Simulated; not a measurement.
Species: Db. Configuration: [Rn] 5f14 6d3 7s1.75 7d0.25 (fractional occupations, a model configuration). All-electron calculation, scalar-relativistic Kohn-Sham, exchange-only r2SCAN, spin-polarised, spherical densities, finite nucleus; open shells are filled with parallel spins first (spin-orbit coupling, left out, can overturn this in heavy ions); meta-GGA in the generalised Kohn-Sham scheme; Fermi nuclear charge, rms radius 5.96 fm (estimated from 0.836 A^(1/3) + 0.57 fm). Program: a radial shooting solver on a logarithmic mesh with Libxc functionals.

Local quantities along the radius. ELF = 1/(1 + alpha^2) is the electron localisation function; alpha = (tau - tau_W)/tau_unif compares the Pauli kinetic energy density with that of the uniform gas (summed over spins); 4 pi r^2 rho is in e/bohr; -r V(r) is the screened charge that the Kohn-Sham potential of spin up presents (atomic units); r v_xc is r times the local exchange-correlation potential of spin up (hartree bohr, multiplicative part alone). tau is taken from the large components.

| r (bohr) | ELF | alpha | 4 pi r^2 rho | -r V(r) | r v_xc |
|---|---|---|---|---|---|
| 0.0008483 | 1.000 | 0.01697 | 38.33 | 104.4 | -0.2010 |
| 0.001028 | 1.000 | 0.01930 | 47.38 | 104.2 | -0.2221 |
| 0.001246 | 1.000 | 0.02231 | 58.05 | 104.0 | -0.2463 |
| 0.001521 | 0.999 | 0.02646 | 70.90 | 103.8 | -0.2748 |
| 0.001843 | 0.999 | 0.03187 | 84.78 | 103.6 | -0.3056 |
| 0.002233 | 0.998 | 0.03938 | 99.84 | 103.2 | -0.3395 |
| 0.002706 | 0.997 | 0.05015 | 115.4 | 102.9 | -0.3764 |
| 0.003279 | 0.996 | 0.06614 | 130.6 | 102.4 | -0.4162 |
| 0.003973 | 0.992 | 0.09081 | 144.1 | 101.9 | -0.4586 |
| 0.004814 | 0.983 | 0.1305 | 154.2 | 101.3 | -0.5039 |
| 0.005833 | 0.963 | 0.1968 | 159.5 | 100.5 | -0.5526 |
| 0.007068 | 0.912 | 0.3107 | 159.1 | 99.66 | -0.6015 |
| 0.008564 | 0.796 | 0.5060 | 153.4 | 98.62 | -0.6252 |
| 0.01046 | 0.592 | 0.8296 | 144.4 | 97.28 | -0.5754 |
| 0.01267 | 0.408 | 1.205 | 137.6 | 95.81 | -0.5493 |
| 0.01536 | 0.335 | 1.410 | 138.4 | 94.22 | -0.6376 |
| 0.01861 | 0.391 | 1.248 | 150.9 | 92.33 | -0.6949 |
| 0.02255 | 0.547 | 0.9096 | 174.2 | 90.23 | -0.8373 |
| 0.02732 | 0.696 | 0.6616 | 200.0 | 87.80 | -0.9654 |
| 0.0331 | 0.751 | 0.5750 | 214.8 | 85.01 | -1.046 |
| 0.04011 | 0.694 | 0.6644 | 208.9 | 81.84 | -1.083 |
| 0.0486 | 0.511 | 0.9778 | 187.2 | 78.26 | -1.034 |
| 0.05888 | 0.356 | 1.346 | 170.8 | 74.31 | -0.9988 |
| 0.07135 | 0.410 | 1.199 | 178.9 | 70.11 | -1.140 |
| 0.08714 | 0.615 | 0.7920 | 204.6 | 65.46 | -1.415 |
| 0.1056 | 0.699 | 0.6568 | 210.5 | 60.56 | -1.541 |
| 0.1279 | 0.573 | 0.8636 | 180.3 | 55.27 | -1.450 |
| 0.155 | 0.347 | 1.372 | 145.1 | 49.72 | -1.269 |
| 0.1878 | 0.407 | 1.206 | 144.2 | 44.36 | -1.483 |
| 0.2276 | 0.648 | 0.7368 | 161.3 | 39.05 | -1.808 |
| 0.2758 | 0.702 | 0.6517 | 147.2 | 33.73 | -1.850 |
| 0.3341 | 0.509 | 0.9813 | 100.4 | 28.54 | -1.556 |
| 0.4049 | 0.287 | 1.578 | 65.78 | 23.82 | -1.388 |
| 0.4906 | 0.459 | 1.085 | 60.74 | 19.62 | -1.589 |
| 0.5992 | 0.644 | 0.7430 | 60.48 | 15.57 | -1.807 |
| 0.726 | 0.587 | 0.8390 | 48.99 | 11.94 | -1.686 |
| 0.8797 | 0.481 | 1.038 | 34.33 | 8.954 | -1.529 |
| 1.066 | 0.468 | 1.067 | 23.44 | 6.692 | -1.458 |
| 1.291 | 0.505 | 0.9895 | 15.58 | 4.998 | -1.399 |
| 1.565 | 0.476 | 1.049 | 9.447 | 3.706 | -1.268 |
| 1.896 | 0.371 | 1.301 | 5.284 | 2.752 | -1.116 |
| 2.297 | 0.310 | 1.494 | 3.028 | 2.134 | -1.052 |
| 2.784 | 0.353 | 1.354 | 1.884 | 1.708 | -1.011 |
| 3.373 | 0.424 | 1.165 | 1.155 | 1.325 | -0.8783 |
| 4.087 | 0.372 | 1.300 | 0.6090 | 0.9198 | -0.6168 |
| 4.992 | 0.204 | 1.972 | 0.2443 | 0.5441 | -0.3149 |
| 6.048 | 0.061 | 3.927 | 0.07652 | 0.4649 | -0.2682 |
| 7.329 | 0.007 | 12.08 | 0.01769 | 0.3706 | -0.1928 |
| 8.88 | 0.000 | 97.28 | 0.003383 | 0.2811 | -0.1198 |
| 10.76 | 0.000 | 116.9 | 0.001610 | 0.3934 | -0.2509 |
| 13.04 | 0.001 | 34.50 | 0.002788 | 0.2596 | -0.1389 |
| 15.8 | 0.003 | 18.16 | 0.005504 | 0.2495 | -0.1535 |
| 19.14 | 0.007 | 11.57 | 0.008908 | 0.2306 | -0.1611 |
| 23.19 | 0.012 | 9.218 | 0.01034 | 0.3085 | -0.2642 |
| 28.1 | 0.015 | 8.232 | 0.01011 | 0.3143 | -0.2909 |
| 34.32 | 0.012 | 8.902 | 0.007362 | 0.3119 | -0.3029 |
| 41.59 | 0.006 | 13.00 | 0.003441 | 0.2596 | -0.2571 |
| 50.39 | 0.001 | 28.25 | 0.0008868 | 0.1686 | -0.1682 |
| 61.06 | 0.000 | 94.35 | 0.0001199 | 0.08209 | -0.08205 |

On this mesh the ELF has minima near r = 0.015, 0.059, 0.16, 0.40, 2.3 bohr, which separate the shells, and maxima near 0.033 (0.75), 0.11 (0.70), 0.28 (0.70), 0.60 (0.64), 1.3 (0.51), 3.4 (0.42).

Run time: the calculation behind this needed 2.9 s (wall time) on one thread (processor not recorded).
